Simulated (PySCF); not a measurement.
Correlation energy of Cm+ (curium, charge +1)

[Rn] 5f7 7s2, high-spin 8S determinant. All numbers are calculated (PySCF 2.14, scalar relativity by spin-free X2C-1e, in cc-pVDZ-X2C (9s8p6d4f1g, 100 functions)). Frozen: [Kr] 4d10 4f14; 35 electrons correlated.

MP2 pair energies summed by pair of shells (mhartree):

```tsv
pair	energy	share (%)
5f-6p	-169.10	18.2
5d-5f	-145.89	15.7
5d-5d	-102.34	11.0
6p-6p	-97.93	10.5
5d-6p	-91.12	9.8
5f-5f	-88.70	9.6
6p-7s	-39.09	4.2
5p-5d	-27.69	3.0
5d-6s	-25.43	2.7
5f-6s	-25.28	2.7
6s-6p	-24.40	2.6
5f-7s	-21.91	2.4
7s-7s	-18.05	1.9
5p-5f	-12.16	1.3
5p-5p	-7.30	0.8
5d-7s	-6.79	0.7
5p-6p	-6.35	0.7
5s-5d	-4.03	0.4
5p-6s	-3.85	0.4
6s-6s	-3.78	0.4
5s-5p	-2.39	0.3
5s-5f	-1.74	0.2
6s-7s	-1.73	0.2
5s-6p	-0.59	0.1
5s-5s	-0.45	0.0
5p-7s	-0.34	0.0
5s-6s	-0.17	0.0
5s-7s	-0.01	0.0
```

Total MP2 correlation energy: -928.60 mhartree.

Same-spin part -388.29 and opposite-spin part -540.31 mhartree; SCS-MP2 scales them by 1/3 and 6/5 to -777.80 mhartree.

This basis was not built for core-valence correlation, so the inner-shell part is incomplete.
